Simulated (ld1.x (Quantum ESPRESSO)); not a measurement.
## Fr (Z = 87): what ld1.x (Quantum ESPRESSO) 7.5 does with a changed input

Command:

```bash
ld1.x < Fr.in > Fr.out
```

Input:

```
&input
   title='Fr', zed=87., rel=1, dft='PBESOL', iswitch=3,
   config='[Rn] 6d-2 7s1 7p0',
   nld=3, rlderiv=4.55, eminld=-2.0, emaxld=5.0, deld=0.02
 /
 &inputp
   pseudotype=4, tm=.true., lloc=1,
   nlcc=.true., rcore=3.05,
   file_pseudopw='Fr.UPF', file_wfcaegen='ae.wfc', file_wfcncgen='nc.wfc', file_beta='beta', file_chi='chi'
 /
3
7S  1  0   1.00   0.00  4.20  4.20  0.0
6D  3  2  -2.00   0.50  3.85  3.85  0.0
7P  2  1   0.00   0.00  3.45  3.45  0.0
 &test
   configts(1)='7s1 7p0'
 /
```

This is an input that runs to its end, with one change: pseudotype changed from 2 to 4. The unchanged file is no sound one. Note: ghost states, extra bound levels that the all-electron valence spectrum of the same l lacks: s at -104.4 eV, p at -0.54 eV. A true bound ghost makes a file unfit for plane-wave use.

Problem. How does the run end?

Solution. The program refuses the input: "ld1_readin: specify correct pseudotype".

```
Program LD1 v.7.5

 %%%%%%%%%%%%%%%%%%%%%%%%%%%%%%%%%%%%%%%%%%%%%%%%%%%%%%%%%%%%%%%%%%%%%%%%%%%%%%
     Error in routine ld1_readin (1):
     specify correct pseudotype
 %%%%%%%%%%%%%%%%%%%%%%%%%%%%%%%%%%%%%%%%%%%%%%%%%%%%%%%%%%%%%%%%%%%%%%%%%%%%%%

     stopping ...
```
